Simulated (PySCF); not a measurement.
Cartesian coordinates in Å; atom numbers follow the order of the lines, from 1:
```xyz
11

Ga   -0.191   -0.422   -1.516
N    -0.223   -0.440    0.540
C     0.400    0.737    1.163
H     0.230   -1.305    0.843
H    -1.205   -0.525    0.810
H     0.342    0.700    2.260
H     1.450    0.783    0.846
H    -0.110    1.635    0.792
Cl    1.937   -0.390   -1.901
Cl   -1.280    1.405   -1.901
Cl   -1.251   -2.263   -1.905
```

Geometry: PBE0-D3(BJ)/def2-SVP; GIAO absolute shieldings from PySCF 2.14.0 with density-fitted response routines, gas phase, non-relativistic, averaged over equivalent atoms.

At B3LYP/pcSseg-1 (pcSseg-2 on Ga) (194 basis functions, 85 s wall time (59 s CPU) on 1 thread of an Intel Xeon, shared host):
```csv
atoms,σ (ppm)
Ga1,1443.4
N2,203.4
C3,151.1
H6/H7/H8,28.60
H4/H5,29.47
Cl9/Cl10/Cl11,932.5
```

Question: Predict the values at PBE/pcSseg-1 (pcSseg-2 on Ga) on the same geometry.

Answer: 
```
        atoms  σ at PBE/pcSseg-1 (pcSseg-2 on Ga)  change
          Ga1                              1397.9   -45.5
           N2                               201.2    -2.2
           C3                               152.0    +0.9
     H6/H7/H8                               28.45   -0.15
        H4/H5                               29.31   -0.16
Cl9/Cl10/Cl11                               907.9   -24.6
```

The largest change is at Ga1 (Ga bonded to 3 Cl, N). Cost: 194 basis functions, 2 min wall time (88 s CPU) on 1 thread of an Intel Xeon, shared host.

Relativistic effects, spin–orbit coupling among them, are left out; they matter for Ga and for the light atoms bonded to it. The averaged Cl atoms aren't alike in the static structure (σ from 918 to 940 ppm); the average presumes fast exchange among these sites.
